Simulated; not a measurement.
Calculated with an electronic-structure code (gas phase, PBE0-D4/def2-TZVP geometries, no zero-point term in ΔE). CBS: MP2 limit from def2 TZ/QZ plus the TZ coupled-cluster correction, frozen cores. This one scheme is used for every species. Functionals use def2-TZVPP. B3LYP here is the variant with VWN-RPA as its local correlation; programs differ in this. HSE06 is defined as in plane-wave codes. For Ge outer-core shells are correlated without core-valence functions, which leaves a few kJ/mol of doubt a bond. Scalar relativity is left out up to krypton. One conformer a species, not always the lowest.

Consider the ligand exchange at a Ge–C bond: `O=[C](O)[GeH3]` + `N[SiH2][SiH3]` → `[SiH3][SiH2][NH][GeH3]` + `O=CO`.

| level | ΔE (kJ/mol) | difference from CCSD(T)/CBS |
| --- | --- | --- |
| PBE-D4 | -21.3 | 10.0 |
| revPBE-D4 | -23.3 | 8.0 |
| BLYP-D4 | -24.0 | 7.3 |
| r2SCAN-D4 | -25.5 | 5.8 |
| PBE0-D4 | -27.4 | 3.9 |
| B3LYP-D4 | -28.4 | 2.9 |
| HSE06-D4 | -27.5 | 3.8 |
| BHLYP-D4 | -35.8 | -4.5 |
| ωB97M-V | -27.6 | 3.7 |
| B2PLYP | -29.5 | 1.8 |
| revPBE | -18.2 | 13.1 |
| BLYP | -19.1 | 12.2 |
| HSE06 | -25.0 | 6.3 |
| BHLYP | -31.5 | -0.2 |
| CAM-B3LYP | -26.4 | 4.9 |
| HF/def2-TZVPP | -42.2 | -10.9 |
| CCSD(T)/CBS | -31.3 | 0 |

Largest T1 diagnostic among the species: 0.016.

From PBE to PBE0 (25 % exact exchange), in def2-TZVPP and without D4, ΔE moves by −6.2 kJ/mol. At CCSD(T), def2-SVP lies −10.4 kJ/mol from the extrapolated value and def2-TZVPP −2.4 kJ/mol.

CCSD(T)/CBS has its own doubt, a few kJ/mol and more with outer-core shells, so smaller differences from it don't rank the levels.

Wall times of runs on species here (5 to 13 atoms): revPBE-D4/def2-TZVPP single point (4 runs), 0.95 to 4.3 s each; BHLYP-D4/def2-TZVPP single point (4 runs), 1.6 to 7 s each; B97M-V/def2-TZVPP single point (4 runs), 3.2 to 15 s each; PBE0-D4/def2-TZVP vibrational analysis (3 runs), 51 s to 2.2 min each. They ran on 2 to 4 threads of various AMD EPYC and Arm Neoverse processors (where recorded). Some hosts were shared with other jobs. The program was a development build.
